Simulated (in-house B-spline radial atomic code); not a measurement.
**Binding energies in Ac LXIV (Ac63+)**

NIST's tabulated ground configuration is [Ar] 3d8; each binding energy is the energy of the ion with one electron taken from that subshell, relaxed, less that of the parent. Method: Dirac-Hartree-Fock, average of configuration, Fermi nucleus of rms radius 5.66974 fm. Calculated with a B-spline radial code for spherical atoms. Energies include first-order Breit, QED and recoil terms.

```tsv
subshell	X-ray name	binding energy (eV)	-ε (eV)	relaxation (eV)
1s	K	111041	111748.3	53.2
2s	L1	24017.2	24125.5	17.8
2p1/2	L2	23276.1	23387.6	22.2
2p3/2	L3	20037.1	20107.6	17.9
3s	M1	8842.1	8866.4	2.7
3p1/2	M2	8522.9	8547.0	3.3
3p3/2	M3	7723.9	7738.4	2.5
3d	M4,5	7163.7	7174.4	3.5
```

Relaxation = -ε minus the binding energy without Breit, QED and recoil terms.

Emission lines follow as differences of binding energies, with λ = 12398.42 eV·Å / E:

| line | holes | energy (eV) | wavelength (Å) |
| --- | --- | --- | --- |
| K-L3 | 1s → 2p3/2 | 91004.0 | 0.13624 |
| K-L2 | 1s → 2p1/2 | 87765.0 | 0.14127 |
| K-M3 | 1s → 3p3/2 | 103317.2 | 0.12 |
| L1-M3 | 2s → 3p3/2 | 16293.3 | 0.76095 |
| L3-M1 | 2p3/2 → 3s | 11195.0 | 1.1075 |

Task: What screening constant σ does Moseley's law, E = (3/4)·13.6057 eV·(Z - σ)², need for K-L3?

Result: σ = -5.44.

Moseley's non-relativistic formula needs a falling, then negative, screening constant for heavy elements, because relativity binds the 1s electron more strongly than the formula allows.

Task: What does it cost to remove both a 2s and a 3p1/2 electron?

Result: 32750 eV, which is 209.5 eV more than the two single binding energies together.

Task: What does it cost to remove two 2s electrons?

Result: 48423 eV, which is 388.2 eV more than the two single binding energies together.

Task: What does it cost to remove both a 2p1/2 and a 3s electron?

Result: 32321 eV, which is 202.5 eV more than the two single binding energies together.

Time and hardware: 14 timed runs behind this needed 0.27 to 0.44 s of wall time each (median 0.29 s), on one thread (processor not recorded).
